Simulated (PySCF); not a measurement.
`CC[C@@H](F)C(=O)F`: 4 charge schemes on one density

Species: C₄H₆F₂O.
SMILES with atom numbers: `[CH3:1][CH2:2][C@@H:3]([F:4])[C:5](=[O:6])[F:7]` (hydrogens: H8, H9, H10 on C1; H11, H12 on C2; H13 on C3)

Structure used (GFN2-xTB), in Å, numbered top down from 1:
```xyz
13
C4H6F2O angstrom
C     -1.313   -0.275    0.674
C     -0.498   -0.537   -0.587
C      0.647    0.475   -0.740
F      0.144    1.742   -0.891
C      1.562    0.453    0.458
O      1.787    1.264    1.275
F      2.185   -0.764    0.511
H     -1.688    0.746    0.673
H     -0.708   -0.418    1.567
H     -2.159   -0.956    0.719
H     -0.067   -1.539   -0.569
H     -1.136   -0.449   -1.468
H      1.240    0.259   -1.640
```

Density: PBE0/pcSseg-1 (PySCF); schemes: Mulliken, IAO, Hirshfeld and ESP-fitted. The structure is a single GFN2-xTB conformer in the gas phase; no vibrational or solvent corrections.

Q: Which atoms carry the lowest charge in the Mulliken, IAO, Hirshfeld and ESP-fitted schemes?

A: The schemes don't all agree: Mulliken F4 and O6 (-0.310); IAO C1 (-0.427); Hirshfeld O6 (-0.206); ESP-fitted O6 (-0.428).

Q: At which atom do the 4 schemes differ most?

A: At C5: from +0.236 (Hirshfeld) to +0.689 e (ESP-fitted), 0.453 e apart.

Q: For which atoms does the sign change between the 4 schemes (beyond +0.03 e in one, beyond −0.03 e in another)?

A: C2.

Q: Tabulate the Mulliken, IAO, Hirshfeld and ESP-fitted charges.

A: In e:

| atom | environment | Mulliken | IAO | Hirshfeld | ESP-fitted |
| --- | --- | --- | --- | --- | --- |
| C1 | methyl carbon | -0.294 | -0.427 | -0.119 | -0.263 |
| C2 | chain CH2 carbon | -0.282 | -0.266 | -0.071 | +0.036 |
| C3 | sp3 C–F carbon | +0.137 | +0.124 | +0.063 | -0.019 |
| F4 | alkyl fluorine | -0.310 | -0.308 | -0.097 | -0.201 |
| C5 | acyl halide carbon | +0.513 | +0.598 | +0.236 | +0.689 |
| O6 | carbonyl oxygen | -0.310 | -0.349 | -0.206 | -0.428 |
| F7 | acyl fluorine | -0.284 | -0.299 | -0.093 | -0.261 |
| H8 | methyl hydrogen | +0.135 | +0.155 | +0.042 | +0.089 |
| H9 | methyl hydrogen | +0.130 | +0.143 | +0.040 | +0.087 |
| H10 | methyl hydrogen | +0.129 | +0.152 | +0.050 | +0.082 |
| H11 | methylene hydrogen | +0.143 | +0.155 | +0.046 | +0.026 |
| H12 | methylene hydrogen | +0.145 | +0.154 | +0.051 | +0.061 |
| H13 | methine hydrogen | +0.148 | +0.168 | +0.059 | +0.102 |

Mean size of the charges over all atoms: IAO 0.254 e, Mulliken 0.228 e, ESP-fitted 0.180 e, Hirshfeld 0.090 e. Each set sums to the total charge, 0, to within 0.001 e. The ESP scheme fits charges at the nuclei, held to the total charge, to the electrostatic potential on points at 1.4 to 2.0 times the van der Waals radii. The Hirshfeld scheme weights the molecular density at each point by an atom's share of the summed free-atom densities.

Q: How many electrons does the IAO scheme count on O6?

A: Z − q = 8 − (-0.349) = 8.349.

Q: How closely do the schemes follow one another over all atoms?

A: Correlation coefficient and root-mean-square difference: Mulliken with IAO 0.99, 0.047 e; IAO with Hirshfeld 0.97, 0.185 e; Mulliken with Hirshfeld 0.96, 0.152 e; Hirshfeld with ESP-fitted 0.94, 0.162 e; IAO with ESP-fitted 0.90, 0.127 e; Mulliken with ESP-fitted 0.88, 0.128 e.

Q: Sum the charges by element, for elements with more than one atom.

A: 
```tsv
element	atoms	Mulliken	IAO	Hirshfeld	ESP-fitted
C	4	+0.075	+0.029	+0.109	+0.443
F	2	-0.594	-0.607	-0.190	-0.461
H	6	+0.830	+0.927	+0.287	+0.447
```

Cost: the PBE0/pcSseg-1 NMR shielding run behind this (13 atoms in its input) took 16 s on one thread (processor not recorded).
